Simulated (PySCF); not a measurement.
## Ionisation energy of Fm⁷⁵⁺ by level of theory

Fm⁷⁵⁺ [Ar] 3d7 (4F) → Fm⁷⁶⁺ [Ar] 3d6 (5D), as a difference of total energies. Calculation: PySCF 2.14, in an uncontracted even-tempered set (17 s from 25 bohr⁻², ratio 2.5; 13 p from 33 bohr⁻², ratio 2.5; 7 d from 33 bohr⁻², ratio 2.5; 4 f from 130 bohr⁻², ratio 2.7; 3 g from 190 bohr⁻², ratio 2.7); the spin-free X2C one-electron Hamiltonian (Gaussian nucleus). Correlated levels: outer shells: [Ne] frozen; virtual orbitals above 40 to 60 times the deepest correlated orbital energy dropped. The calculations carry no spin-orbit coupling.

```
                method  ionisation energy (eV)
                   UHF                  9882.5
                   LDA                  9879.5
                   PBE                  9881.9
                  PBE0                  9882.6
                r2SCAN                  9885.0
                  TPSS                  9882.0
               r2SCANh                  9885.0
    MP2 (outer shells)                  9883.7
SCS-MP2 (outer shells)                  9883.9
```

Spin-orbit coupling is strong in these open shells (close to jj coupling). The scalar numbers leave it out and a first-order estimate fails, so it can dominate the gap to the real levels.

Breit and QED terms and the two-electron picture change are absent.

For comparison: 9770 ± 100 eV (theoretical estimate listed by NIST; NIST Atomic Spectra Database, ionization energies).
